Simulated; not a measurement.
Final energies of K(OH) in kcal/mol relative to the state "singlet", each level at its own relaxed geometry (unnamed code in def2-TZVP; correlated levels with the program's default frozen cores; open shells unrestricted; singlets unrestricted at PBE, unrestricted at r2SCAN, unrestricted at B3LYP (VWN5), unrestricted at PBE0, unrestricted at CCSD(T)). A star marks a level that ends at another structure (bonds, symmetry or shape) than CCSD(T). Multiplicity 5 is not shown (unconverged, doubtful, dissociated or too high). An optimiser finds the nearest stationary point, so a lower structure may exist.

The multiplicity alone is fixed; the levels may sit in different spatial states of the open shells.

CCSD(T) started from a stationary point reached with PBE0/def2-TZVP, and so inherits that basin.

The structure taken as zero, at frozen-core CCSD(T)/def2-TZVP:

```xyz
3

K     -1.2401    -0.8431    -1.0123
O      0.2915     0.1982     0.2380
H      0.9485     0.6449     0.7743
```
Charge 0, spin multiplicity 1.

```tsv
state	ends at CCSD(T) as	PBE	r2SCAN	B3LYP (VWN5)	PBE0	CCSD(T)
triplet	bonds of the start (Cs)	75.9*	75.0	72.9	71.8	72.1
singlet	bonds of the start (C∞v)	0.0	0.0	0.0	0.0	0.0
```

* triplet, PBE: same bonds (Cs); against CCSD(T): sorted bond angles differing by up to 19°.

Frozen core orbitals: 6, fewer than the noble-gas cores hold.
